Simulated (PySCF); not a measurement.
H2BeOSe (SMILES [OH][Be][SeH]), singlet, geometry from GFN2-xTB (such geometries of metal compounds can be far from the true shape).

Input for PySCF:
```python
from pyscf import gto, scf, dft, tdscf

mol = gto.Mole()
mol.atom = '''
    Be    0.85899398   -0.82775583   -0.20133823
    O     1.84116112   -1.72921378   -0.47189717
    H     2.52235624   -2.35227735   -0.66147927
    Se   -0.57142719    0.56986108    0.11670369
    H    -1.25909680    0.12173427    1.27408402
'''
mol.basis = '6-31g'
mol.verbose = 4
mol.build()

mf = dft.RKS(mol)
mf.xc = 'bhandhlyp'
mf.kernel()
td = mf.TDDFT()
td.nstates = 5
td.kernel()
td.analyze()
```

Question: What does this run give for the lowest excitation energy found, number of basis functions?

Answer: 
| Item | Result |
|---|---|
| lowest excitation energy found | 5.88 eV |
| number of basis functions | 49 |
